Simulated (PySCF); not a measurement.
Correlation energy of At (astatine, neutral)

[Xe] 4f14 5d10 6s2 6p5, 2P determinant. Calculation: PySCF 2.14, in x2c-TZVPPall; scalar relativity by spin-free X2C-1e. Frozen: [Xe] 4f14 5d10; 7 electrons correlated.

MP2 pair energies summed by pair of shells (mhartree):

```csv
pair,energy,share (%)
6p-6p,-61.44,61.9
6s-6p,-32.19,32.4
6s-6s,-5.63,5.7
```

Total MP2 correlation energy: -99.26 mhartree.

Same-spin part -22.73 and opposite-spin part -76.53 mhartree; SCS-MP2 scales them by 1/3 and 6/5 to -99.41 mhartree.
